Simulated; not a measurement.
Cost and result for the atomization energy of C2H7AlClN (12 atoms, 12 bonds).

```xyz
12

N     1.1005    1.0922   -0.0795
C     1.4112   -0.2858    0.5013
Al   -0.1043   -0.3899   -0.7097
C    -1.9127   -0.2998    0.0683
Cl   -2.3319   -2.0638    0.1369
H     1.8372    1.4531   -0.6699
H     0.8717    1.7884    0.6163
H     2.4241   -0.5914    0.2525
H     1.2790   -0.2754    1.5807
H     0.1076   -0.6723   -2.2538
H    -1.9933    0.0721    1.0901
H    -2.6891    0.1726   -0.5334
```

Total charge 0; spin multiplicity 1. The bonds changed during the relaxation, so this is another structure than the one it started from. The structure was optimised at the PBE0-D4/def2-TZVP level. It is one conformer, not always the lowest. Program: an electronic-structure code. All runs use 4 threads of an Arm Neoverse V2 on a shared host. Times are those of one run each, without the atoms' runs, and a repeat can differ threefold. Electronic energies, without spin–orbit coupling; frozen cores. CCSD(T)/CBS adds CCSD(T) − MP2 in def2-TZVPP to the MP2 limit, and its time is that of the two runs behind it. T1 = 0.010. B3LYP takes the VWN-RPA correlation (the form of Gaussian; ORCA's B3LYP/G). HSE06 is the plane-wave form, built on full-range PBE exchange.

CCSD(T)/CBS is a level of theory with its own doubt, some kJ/mol a heavy atom from the limit and from the frozen cores, so smaller differences don't rank the functionals.

```json
{"level": "BLYP-D4/def2-TZVPP", "functions": "275", "wall time": "2 s"}
{"level": "PBE0-D4/def2-TZVPP", "functions": "275", "wall time": "3 s"}
{"level": "BHLYP-D4/def2-TZVPP", "functions": "275", "wall time": "3 s"}
{"level": "HSE06-D4/def2-TZVPP", "functions": "275", "wall time": "3.3 s"}
{"level": "CCSD(T)/def2-SVP", "functions": "113", "wall time": "4.4 s"}
{"level": "B3LYP-D4/def2-TZVPP (with forces)", "functions": "275", "wall time": "4.7 s"}
{"level": "B2PLYP/def2-TZVPP", "functions": "275", "wall time": "5.5 s"}
{"level": "PBE-QIDH/def2-TZVPP", "functions": "275", "wall time": "5.5 s"}
{"level": "ωB97X-V/def2-TZVPP", "functions": "275", "wall time": "8 s"}
{"level": "B97M-V/def2-TZVPP", "functions": "275", "wall time": "8.5 s"}
{"level": "MP2/def2-QZVPP", "functions": "521", "wall time": "22 s"}
{"level": "CCSD(T)/def2-TZVPP", "functions": "275", "wall time": "2.6 min"}
{"level": "CCSD(T)/CBS(def2)", "functions": "–", "wall time": "2.9 min"}
```

(1) What atomization energy does each give, and how far from CCSD(T)/CBS? (An estimate is asked.)

Results:

(1) Computed: 
```tsv
level	atomization (kJ/mol)	difference from CCSD(T)/CBS	per bond
BLYP-D4/def2-TZVPP	4042.7	-19.5	-1.6
PBE0-D4/def2-TZVPP	4069.7	7.5	0.6
BHLYP-D4/def2-TZVPP	3950.2	-112.0	-9.3
HSE06-D4/def2-TZVPP	4072.6	10.4	0.9
CCSD(T)/def2-SVP	3822.4	-239.8	-20.0
B3LYP-D4/def2-TZVPP (with forces)	4057.9	-4.3	-0.4
B2PLYP/def2-TZVPP	4008.6	-53.6	-4.5
PBE-QIDH/def2-TZVPP	4033.1	-29.1	-2.4
ωB97X-V/def2-TZVPP	4079.3	17.1	1.4
B97M-V/def2-TZVPP	4081.9	19.7	1.6
MP2/def2-QZVPP	4062.5	0.3	0.0
CCSD(T)/def2-TZVPP	3949.5	-112.7	-9.4
CCSD(T)/CBS(def2)	4062.2	0.0	0.0
```

From r2SCAN to r2SCAN0 (25 % exact exchange), in def2-TZVPP and without D4, the atomization energy moves by −54.8 kJ/mol: exact exchange takes away binding that semilocal exchange gives to molecules. Leaving LDA and LC-ωPBE aside and taking each functional with its dispersion term where it has one, the values, not all of them listed here, spread over 181.8 kJ/mol, from BHLYP-D4 to PBE-D4. LDA lies +527.2 kJ/mol from PBE without D4, its usual overbinding. The D4 term adds +39.0 kJ/mol with B3LYP and +20.6 kJ/mol with PBE0; it sums over pairs of atoms, weighted by their polarisabilities, and B3LYP, whose exchange is more repulsive, gets the larger term.
